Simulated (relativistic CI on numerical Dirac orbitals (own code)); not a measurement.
# Calculated levels, Sg71+

Computed by Dirac-Coulomb-Breit CI, separate exchange-only KLI orbitals for each configuration, model QED (radiative potential, 1s self-energy scaled to tabulated hydrogen-like ionisation energies), unscaled Slater integrals (own radial code, finite nucleus).

Configuration list (outside the closed core [Ar] 3d10): 4s2 4p5, 4s2 4p4 4d, 4s 4p6, 4s2 4p4 4f, 4s 4p5 4d, 4s 4p5 4f, 4s2 4p3 4d 4f, 4s 4p4 4d2, 4p6 4d, 4p6 4f, 4p5 4d2, 4p4 4d3, 4p4 4d2 4f. Double excitations out of closed p, d and f shells are left out; levels of such configurations are missing from the list, as are those of other unlisted configurations, and high levels can miss mixing partners.

The lowest level is 4s2 4p5 2P°_3/2, with 100 % of that term; Hund's rules for 4s2 4p5 give 2P° with J = 3/2, in agreement.

```
No.  Configuration  Term     J  E (10³ cm⁻¹)    %  Lifetime (s)      jj configuration (%)
  1        4s2 4p5   2P°   3/2           0.0  100                           4p3/2^3 (100)
  2     4p4(3P) 4d    4D   3/2        2152.0   33      8.51e-11       4p3/2^2 4d3/2 (100)
  3     4p4(3P) 4d    4D   5/2        2201.1   33      3.11e-11        4p3/2^2 4d3/2 (99)
  4     4p4(3P) 4d    4P   1/2        2204.3   52      8.31e-12        4p3/2^2 4d3/2 (99)
  5     4p4(3P) 4d    2F   7/2        2216.5   37      7.39e-03       4p3/2^2 4d3/2 (100)
  6     4p4(1S) 4d    2D   3/2        2343.7   67      5.69e-11        4p3/2^2 4d3/2 (99)
  7     4p4(1D) 4d    2F   7/2        3184.1   49      9.30e-08       4p3/2^2 4d5/2 (100)
  8     4p4(3P) 4d    4F   9/2        3198.5   67      9.73e-08       4p3/2^2 4d5/2 (100)
  9     4p4(3P) 4d    2P   1/2        3261.3   62      1.33e-12        4p3/2^2 4d5/2 (99)
 10     4p4(1S) 4d    2D   5/2        3377.8   55      7.97e-11       4p3/2^2 4d5/2 (100)
 11     4p4(3P) 4d    2P   3/2        3459.5   44      3.61e-13        4p3/2^2 4d5/2 (99)
 12     4p4(3P) 4d    2D   5/2        3508.9   63      2.61e-13        4p3/2^2 4d5/2 (98)
 13        4s2 4p5   2P°   1/2        5434.7   97      7.02e-11        4p1/2 4p3/2^4 (97)
 14     4p4(1D) 4f   2F°   5/2        5788.6   44      7.43e-13       4p3/2^2 4f5/2 (100)
 15     4p4(3P) 4f   4D°   3/2        5816.0   39      7.32e-13        4p3/2^2 4f5/2 (99)
 16     4p4(3P) 4f   4F°   7/2        5837.3   34      6.94e-13        4p3/2^2 4f5/2 (97)
 17     4p4(3P) 4f   2G°   9/2        5848.7   38      6.45e-13       4p3/2^2 4f5/2 (100)
 18     4p4(3P) 4f   4D°   1/2        5854.4   65      7.38e-13        4p3/2^2 4f5/2 (97)
 19     4p4(1S) 4f   2F°   5/2        5980.1   61      6.70e-13        4p3/2^2 4f5/2 (97)
 20     4p4(1D) 4f   2G°   9/2        6135.0   49      1.19e-12       4p3/2^2 4f7/2 (100)
 21     4p4(3P) 4f   4G°  11/2        6146.5   67      1.13e-12       4p3/2^2 4f7/2 (100)
 22     4p4(3P) 4f   2D°   3/2        6192.5   51      1.36e-12        4p3/2^2 4f7/2 (99)
 23     4p4(3P) 4f   2F°   7/2        6221.6   62      1.40e-12        4p3/2^2 4f7/2 (97)
 24     4p4(1D) 4f   2D°   5/2        6254.9   48      1.39e-12        4p3/2^2 4f7/2 (97)
 25     4p4(1S) 4f   2F°   7/2        6317.3   61      1.19e-12       4p3/2^2 4f7/2 (100)
 26         4s 4p6    2S   1/2        7095.6   88      7.64e-14                   4s (88)
 27     4p4(3P) 4d    4D   1/2        7527.5   80      2.25e-12  4p1/2 4p3/2^3 4d3/2 (97)
 28     4p4(3P) 4d    4F   3/2        7595.3   36      2.48e-11  4p1/2 4p3/2^3 4d3/2 (98)
 29     4p4(3P) 4d    4F   5/2        7635.1   49      2.29e-12  4p1/2 4p3/2^3 4d3/2 (98)
 30     4p4(1D) 4d    2G   7/2        7644.1   58      2.18e-10  4p1/2 4p3/2^3 4d3/2 (97)
```

Energies count from the lowest computed level; ° marks odd parity; lifetimes are radiative, by E1, M1, E2, M2, E3 decay to levels of this space only. Percentages are summed over parent terms; the parents shown are those of the largest component, closed shells are left out there. Filled j subshells are mostly left out of the jj labels.

The mean weight of the leading LS term, summed over parents, in these 30 levels is 56 %, and that of the leading jj configuration (from the same eigenvectors) 98 %, so jj coupling describes them better and the LS labels are nominal.

At this charge energies of transitions that change n are usually good to better than 1 %, and those within a shell (Δn = 0) to a few per cent.

LS names give the leading component of a level, which can be under half, so a name can repeat, a term be missing and a line seem to break the LS rules.

Timing: the run behind this took 1.6 s of wall time on one thread of Arm Neoverse V1. The host was shared, so the time is rough.
